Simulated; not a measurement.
The gradient vanishes at this geometry of Ga2H3N (point group Cs).

```xyz
6

N      0.9039     0.1109    -0.0574
Ga     2.0464    -1.2862     0.4883
Ga    -0.9311     0.0886    -0.0224
H      1.3020     0.9753    -0.4111
H     -1.5884    -1.2282     0.5173
H     -1.7330     1.3395    -0.5147
```
Charge 0, spin multiplicity 1.

### Question
A frequency calculation with PBE0/def2-TZVP, restricted follows. What does it show?

### Answer
Minimum. Vibrational wavenumbers (cm⁻¹): 86, 157, 411, 535, 539, 606, 716, 776, 975, 1975, 1978, 3549.
